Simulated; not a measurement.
Reactions of C$_{2}$H$_{10}$GeSi, SMILES `C[SiH2][GeH2][CH3]`.

Isolated molecules relaxed with PBE0-D4/def2-TZVP; ΔE leaves out vibrations. CCSD(T)/CBS adds triple-zeta CCSD(T) − MP2 to the extrapolated MP2 energy (def2 sets, frozen cores). This one scheme is used for every species. DFT in def2-TZVPP. Elements past krypton have def2 core potentials. For Ge, I, Se, Sn outer-core shells are correlated without core-valence functions, which leaves a few kJ/mol of doubt a bond. Scalar relativity is left out up to krypton. Each species was taken in one conformer, which may not be the lowest.

```json
{"reaction": "`C[SiH2][GeH2][CH3]` + `N[CH2][SnH3]` → `CN[CH2][SnH3]` + `C[SiH2][GeH3]`", "CCSD(T)/CBS(def2) (kcal/mol)": "?"}
{"reaction": "`C[SiH2][GeH2][CH3]` + `N[SiH](N)N` → `C[Si](N)(N)N` + `C[SiH2][GeH3]`", "CCSD(T)/CBS(def2) (kcal/mol)": "-4.2"}
{"reaction": "`C[SiH2][GeH2][CH3]` + `O[SiH2]F` → `C[SiH2]O[SiH2]F` + `[CH3][GeH3]`", "CCSD(T)/CBS(def2) (kcal/mol)": "-23.5"}
{"reaction": "`C[SiH2][GeH2][CH3]` + CH₃OH → `CO[SiH2]C` + `[CH3][GeH3]`", "CCSD(T)/CBS(def2) (kcal/mol)": "?"}
{"reaction": "`C[SiH2][GeH2][CH3]` + `C#CSS` → `C#CSS[SiH2]C` + `[CH3][GeH3]`", "CCSD(T)/CBS(def2) (kcal/mol)": "?"}
{"reaction": "`C[SiH2][GeH2][CH3]` + `BO` → `B[O][GeH2][CH3]` + `C[SiH3]`", "CCSD(T)/CBS(def2) (kcal/mol)": "-3.9"}
{"reaction": "`C[SiH2][GeH2][CH3]` + HI → `[CH3][GeH2][I]` + `C[SiH3]`", "CCSD(T)/CBS(def2) (kcal/mol)": "-18.8"}
{"reaction": "`C[SiH2][GeH2][CH3]` + H₂S → `[CH3][GeH2][SH]` + `C[SiH3]`", "CCSD(T)/CBS(def2) (kcal/mol)": "-8.1"}
{"reaction": "`C[SiH2][GeH2][CH3]` + `C[SeH]` → `[CH3][GeH2][Se]C` + `C[SiH3]`", "CCSD(T)/CBS(def2) (kcal/mol)": "-11.6"}
{"reaction": "`C[SiH2][GeH2][CH3]` + `BN[SiH3]` → `BN([SiH3])[SiH2]C` + `[CH3][GeH3]`", "CCSD(T)/CBS(def2) (kcal/mol)": "-8.3"}
```

Task: Fill in the missing values. (Estimate.)

Result: the program gave: `C[SiH2][GeH2][CH3]` + `N[CH2][SnH3]` → `CN[CH2][SnH3]` + `C[SiH2][GeH3]`: +12.5 kcal/mol; `C[SiH2][GeH2][CH3]` + CH₃OH → `CO[SiH2]C` + `[CH3][GeH3]`: -18.7 kcal/mol; `C[SiH2][GeH2][CH3]` + `C#CSS` → `C#CSS[SiH2]C` + `[CH3][GeH3]`: -12.1 kcal/mol.

Largest T1 diagnostic: 0.014, for `BO`.

Wall times of runs on species here (2 to 15 atoms): PBE0-D4/def2-TZVPP single point (24 runs), 0.25 to 8.5 s each on 2 to 4 threads, plus one NVIDIA H100 GPU for 3 of the runs; CCSD(T)/def2-TZVPP single point (24 runs), 0.3 s to 6.1 min each on 2 to 4 threads, plus one NVIDIA H100 GPU for 5 of the runs; PBE0-D4/def2-TZVP relaxation (24 runs), 0.6 s to 4 min each on 2 to 4 threads, plus one NVIDIA H100 GPU for 3 of the runs; PBE0-D4/def2-TZVP vibrational analysis (20 runs), 2.9 s to 7.1 min each on 2 to 4 threads, plus one NVIDIA H100 GPU for one of the runs. They ran on various AMD EPYC, Arm Neoverse and Intel Xeon processors (where recorded). Some hosts and some GPUs were shared, and the program was a development build.
